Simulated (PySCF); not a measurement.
All values below come from B3LYP-D3(BJ)/def2-TZVP // r2SCAN-D4/def2-SVP in PySCF. All species are isolated molecules in the gas phase. One relaxed conformer stands for a flexible species; it need not be the lowest. B3LYP has the VWN-RPA correlation part, as in Gaussian. 

Reference species: [Hf(N(CH3)2)2(H)2] (neutral, multiplicity 1).

```
Quantity                                                         Value
------------------------------------------------------------  --------
HOMO–LUMO gap                                                  5.42 eV
HOMO                                                          -6.37 eV
mean distance from the central atom to its bonded neighbours   2.404 Å
coordination number                                                  7
```

Changed species: [Hf(N(CH3)2)4] (0 of 4 N(CH3)2 replaced by H; the reference has 2 of 4 N(CH3)2 replaced by H).

Q: Predict the effect on the HOMO–LUMO gap, HOMO, mean distance from the central atom to its bonded neighbours and coordination number.

A: the HOMO–LUMO gap goes up by 0.26 eV, to 5.68 eV; the HOMO rises by 0.80 eV, to -5.57 eV; the mean distance from the central atom to its bonded neighbours goes up by 0.140 Å, to 2.544 Å; the coordination number rises by 1, to 8.
